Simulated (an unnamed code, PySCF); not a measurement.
Series B-XY, Y = hydroxy, computed as singlets and as triplets. All species are isolated molecules in the gas phase. One relaxed conformer stands for each flexible species; it need not be the lowest. Strings in code marks are SMILES.

Quantity: adiabatic spin-state energy, in eV. HF references are unrestricted for open shells and restricted for singlets. The restricted reference of `O[B-][SiH3]`, `O[B-]S`, `C=C[B-]O`, `O=C[B-]O`, `O[B-][AlH2]` and `[BH-]O` is unstable towards unrestricted orbitals. Levels without diffuse functions put anions too high.

Level 1: frozen-core CCSD(T)/aug-cc-pVDZ // B3LYP-D3(BJ)/def2-TZVPD (unnamed code)
Level 2: B3LYP-D3(BJ)/def2-TZVPD (PySCF)
Level 3: PBE-D3(BJ)/def2-TZVPD // B3LYP-D3(BJ)/def2-TZVPD (PySCF)
Level 4: B3LYP/3-21G // B3LYP-D3(BJ)/def2-TZVPD (PySCF)

| species | level 1 | level 2 | level 3 | level 4 |
|---|---|---|---|---|
| `O=C[B-]O`: multiplicity 3 minus multiplicity 1 | 0.123 | … | 0.065 | -0.169 |
| `[BH-]O`: multiplicity 3 minus multiplicity 1 | 0.80 | 0.83 | 0.73 | 1.52 |
| `B[B-]O`: multiplicity 3 minus multiplicity 1 | 0.68 | 0.68 | … | 0.82 |
| `C=C[B-]O`: multiplicity 3 minus multiplicity 1 | 0.51 | … | 0.354 | 0.140 |
| `O[B-][SiH3]`: multiplicity 3 minus multiplicity 1 | 0.65 | … | 0.44 | 0.428 |
| `O[B-][AlH2]`: multiplicity 3 minus multiplicity 1 | 0.45 | 0.333 | 0.278 | … |
| `O[B-]S`: multiplicity 3 minus multiplicity 1 | … | 1.25 | … | 1.24 |

Question: Some entries are withheld; supply them.

Answer: 
- `O=C[B-]O`: multiplicity 3 minus multiplicity 1, level 2: 0.106
- `B[B-]O`: multiplicity 3 minus multiplicity 1, level 3: 0.61
- `C=C[B-]O`: multiplicity 3 minus multiplicity 1, level 2: 0.419
- `O[B-][SiH3]`: multiplicity 3 minus multiplicity 1, level 2: 0.55
- `O[B-][AlH2]`: multiplicity 3 minus multiplicity 1, level 4: 0.48
- `O[B-]S`: multiplicity 3 minus multiplicity 1, level 1: 1.46
- `O[B-]S`: multiplicity 3 minus multiplicity 1, level 3: 1.05
